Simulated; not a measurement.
Reactions of CH5BO2S, SMILES `OBSCO`.

Program: an electronic-structure code. Geometries: PBE0-D4/def2-TZVP. ΔE: electronic, gas phase. CCSD(T)/CBS adds triple-zeta CCSD(T) − MP2 to the extrapolated MP2 energy (def2 sets, frozen cores). This one scheme is used for every species. Double bonds are as drawn, so ΔE can hold a change between cis and trans. Functionals use def2-TZVPP. For Ge outer-core shells are correlated without core-valence functions, which leaves a few kJ/mol of doubt a bond. Scalar relativity is left out up to krypton. Each species was taken in one conformer, which may not be the lowest.

```csv
reaction,B2PLYP (kJ/mol),ωB97X-V (kJ/mol),CCSD(T)/CBS(def2) (kJ/mol)
`OBSCO` + `C[SiH2][GeH3]` → `C[SiH2]BO` + `OC[S][GeH3]`,80,78,79
`OBSCO` + `FC([SiH3])Cl` → `OBC(F)Cl` + `OCS[SiH3]`,-5,-5,-6
`OBSCO` + `FC[SiH2]S` → `OBCF` + `OCS[SiH2]S`,-3,-5,-7
`OBSCO` + `N#CO` → `N#COBO` + `OCS`,-45,-42,-42
`OBSCO` + `O[SiH2][SiH3]` → `BSCO` + `O[SiH](O)[SiH3]`,7,9,5
`OBSCO` + `O[SiH2][SiH3]` → `OBO[SiH2][SiH3]` + `OCS`,-58,-57,-57
`OBSCO` + `N[SiH3]` → `OCN[SiH3]` + `OBS`,4,2,6
`OBSCO` + `C/C=[N]\[GeH3]` → `OB/C=[N]/[GeH3]` + `CSCO`,82,84,83
`OBSCO` + `CS[SiH3]` → `CS[SiH2]BO` + `OCS`,114,110,110
`OBSCO` + `OCO` → `OBOCO` + `OCS`,-46,-44,-43
```

Largest T1 diagnostic: 0.015, for `N#COBO`.

Wall-clock times of runs on species here: PBE0-D4/def2-TZVP vibrational analysis (19 runs), 15 s to 3 min each. They ran on 2 to 4 threads of various AMD EPYC, Arm Neoverse and Intel Xeon processors (where recorded), plus one NVIDIA H100 GPU for one of the runs. Some shared hosts and GPUs; development build.
